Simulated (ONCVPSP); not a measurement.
# Varying the ONCV potential for Fm (Z = 100)

Base potential:

```json
{"Element": "fermium", "Generator": "ONCVPSP 4.0.1", "Type": "optimised norm-conserving Vanderbilt (ONCV)", "Functional": "PBEsol", "Relativity": "scalar-relativistic", "Frozen core": "[Xe] 4f14 5d10 5f11", "Valence charge": "11", "Reference configuration": "6s2 6p6 6d1 7s1.75 7p0.25", "Partial waves": "6s+7s: rc 2.25 bohr, ncon 4, nbas 8, qcut 6.3 1/bohr, 2 projectors; 6p+7p: rc 2.55 bohr, ncon 4, nbas 8, qcut 5 1/bohr, 2 projectors; 6d: rc 3.05 bohr, ncon 3, nbas 8, qcut 5 1/bohr, 2 projectors, debl 3 Ha", "Local potential": "polynomial inside 1.60 bohr (lpopt 3, dvloc0 6 Ha)", "Core correction": "Teter function fitted to the true core (icmod 2), fcfact 0.15"}
```

Cutoffs, loose and tight: the cutoffs (Ha) at which the residual kinetic energy of the hardest occupied pseudo-wave falls to 1 and 0.1 mHa per electron. They do not see the model core or the augmentation charge, which bear on the density cutoff. Test errors are all-electron minus pseudo excitation energies from the reference, over the configurations 6s2 6p6 6d1 7s2 7p0; 6s2 6p6 6d1 7s1 7p0; 6s2 6p6 6d1 7s0 7p0; 6s2 6p5 6d1 7s2 7p0. A dash means not determined; rows that change the core or the reference have their own tests.

| change | outcome | cutoff, loose | cutoff, tight | bound ghosts | GHOST(+) flags above zero | largest test error (meV) |
| --- | --- | --- | --- | --- | --- | --- |
| base | generated | 12 Ha | 15 Ha | none | none | -354 |
| core correction Teter function, fcfact 4.75, rcfact 1.65 | generated | 12 Ha | 15 Ha | none | none | -405 |
| p: qcut 4.8 | generated | 12 Ha | 15 Ha | none | none | -354 |
| local potential polynomial inside 1.60 bohr (lpopt 5, dvloc0 0 Ha) | generated | 12 Ha | 15 Ha | none | s | -354 |
| core correction Teter function fitted to the true core (icmod 2), fcfact 0.66 | generated | 12 Ha | 15 Ha | none | none | -384 |
| s: rc 2.22 | generated | 12 Ha | 15 Ha | none | none | -354 |

Question: What comes out with this change to the base: reference 6s2 6p6 6d1 7s1; wave 6p+7p: rc 2.55 bohr, ncon 4, nbas 8, qcut 5 1/bohr, 2 projectors becomes 6p: rc 2.55 bohr, ncon 4, nbas 8, qcut 5 1/bohr, 2 projectors, debl 2.8 Ha?

Answer: outcome: generated; cutoff, loose: 12 Ha; cutoff, tight: 15 Ha; bound ghosts: none; GHOST(+) flags above zero: none; largest test error (meV): -299.

Question: What comes out with this change to the base: s: qcut 4.9; p: qcut 3.9; d: qcut 3.9?

Answer: outcome: generated; cutoff, loose: 8.4 Ha; cutoff, tight: 11 Ha; bound ghosts: none; GHOST(+) flags above zero: none; largest test error (meV): -346.

Question: What comes out with this change to the base: p: qcut 7.3?

Answer: outcome: generated; cutoff, loose: 12 Ha; cutoff, tight: 16 Ha; bound ghosts: none; GHOST(+) flags above zero: none; largest test error (meV): -321.

Run times: 9 timed runs behind this took 7.9 to 9.3 s of wall time each (median 8.7 s), on one thread (processor not recorded).
